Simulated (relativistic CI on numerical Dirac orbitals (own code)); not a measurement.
**What each ingredient does to the levels of No3+**

Base calculation: Dirac-Coulomb-Breit CI, KLI orbitals optimised for each configuration, a model potential for QED, valence Slater integrals scaled by 0.85, P86 correlation energy added to each configuration.

Configurations in the expansion (outside the closed core [Xe] 4f14 5d10 6s2): 5f13 6p6, 5f12 6p6 7s, 5f12 6p6 6d, 5f12 6p6 7p, 5f13 6p5 6d, 5f12 6p6 5g, 5f14 6p5, 5f12 6p6 8s, 5f12 6p6 7d, 5f12 6p6 6f, 5f13 6p5 6f, 5f12 6p6 8p, 5f13 6p5 7s, 5f12 6p6 9s, 5f12 6p6 8d, 5f12 6p6 7f, 5f12 6p6 9p, 5f11 6p6 6d 7p, 5f11 6p6 7s 7p, 5f13 6p5 7p, 5f13 6p5 8s, 5f13 6p5 7d, 5f11 6p6 6f 7s. Double excitations out of closed p, d and f shells are left out; levels of such configurations are missing from the list, as are those of other unlisted configurations, and high levels can miss mixing partners.

Variants: (1) no correlation estimate; (2) Slater integrals left unscaled; (3) configuration mixing switched off; (4) non-relativistic limit. Shifts of the energy above 5f13 6p6 2F°_7/2, in cm⁻¹, for the lowest level and the first level of each name with at least 55 % of one term (blank where a level changes its place among those of its configuration and J or its character, or is not in the variant):

```tsv
Level	Base	Δ(1)	Δ(2)	Δ(3)	Δ(4)
5f13 6p6 2F°_7/2	0.0	0.0	0.0	0.0	0.0
5f13 6p6 2F°_5/2	18025.0	-7.4	+151.0	+194.2	-18025.0
5f12 6p6 6d 4F_9/2	75942.4	-4475.0	-3259.4	+8.9	+82074.0
5f12 6p6 6d 4G_11/2	81305.0	-4616.5	-2326.9	-143.6	+81345.6
5f12 6p6 6d 4K_17/2	86125.8	-4447.1	-2209.1	-797.9	+76659.4
5f12 6p6 6d 4I_15/2	90734.7	-4448.0	-1464.7	-599.0	
5f12 6p6 6d 2D_3/2	91045.3	-4469.0	-1154.3	-179.0	
5f12 6p6 6d 4K_13/2	98223.1		-2164.4		
5f12 6p6 6d 4K_15/2	104741.0	-4447.3	-2012.7	-775.9	
5f12 6p6 6d 4I_13/2	108767.7		-1329.5		+58622.0
5f12 6p6 6d 4D_1/2	108963.4	-4473.0		-181.3
```

For a near-neutral ion this model can misplace configurations by up to about 10,000 cm⁻¹ (more where the count of f electrons changes) and terms by 10 to 25 % of their spread. Rates follow the energies as ν³ (E1, M1) or ν⁵ (E2), so they and the lifetimes can be off by large factors. The fine structure of a lone outer electron comes out too small, for d and f at times inverted, and misplaced configurations move strength between like terms.

Ionisation energy from the two ground configurations alone: base 41.23 eV; no correlation estimate 39.68 eV; Slater integrals left unscaled 41.05 eV. The NIST ASD value (semi-empirical) is 41.5 eV.

LS names give the leading component of a level, which can be under half, so a name can repeat, a term be missing and a line seem to break the LS rules.

Run times: 5 timed runs behind this took 7.6 to 9.6 s of wall time each (median 9.6 s), on one thread of Arm Neoverse V1. The hosts were shared with other jobs, which can slow a run.
